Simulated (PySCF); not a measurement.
Rows and methods have been separated. Pair them.

Compound: C7H6N2.
Numbering: `[cH:1]1[cH:2][cH:3][n:4]2[cH:5][cH:6][n:7][c:8]2[cH:9]1` (hydrogens: H10 on C1; H11 on C2; H12 on C3; H13 on C5; H14 on C6; H15 on C9)

The closed-shell ground state was solved 3 times with PySCF (density fitting, gas phase), always in the pcSseg-2 basis (408 functions), with these functionals: KT3, PBE0 and wB97X-D. Geometry: PBE0-D3(BJ)/def2-TZVP; no solvent, vibrations or thermal averaging.

| row | total energy (Eh) | HOMO (eV) | LUMO (eV) | dipole (D) |
| --- | --- | --- | --- | --- |
| P | -386.1009 | -5.29 | -1.88 | 3.19 |
| Q | -379.8477 | -7.90 | 0.59 | 3.48 |
| R | -379.5448 | -6.22 | -1.11 | 3.39 |

Which functional belongs to which row?

P = KT3, Q = wB97X-D, R = PBE0. By rising HOMO–LUMO gap: KT3 (GGA) 3.41 eV; PBE0 (global hybrid, 25 % exact exchange) 5.11 eV; wB97X-D (range-separated hybrid) 8.49 eV. Total energies of different functionals aren't bounds to one another; each is stationary for its own functional.

The pairwise dispersion term of wB97X-D wasn't added to the energies; at a given geometry it leaves orbitals and properties as they are.

Wall times with 15 atoms in the input: PBE0/pcSseg-2 NMR shielding, 41 s; wB97X-D/pcSseg-2 NMR shielding, 44 s; KT3/pcSseg-2 NMR shielding, 46 s. They ran on 2 threads of AMD EPYC 9R45. This isn't a like-for-like benchmark. The hosts were shared with other jobs.
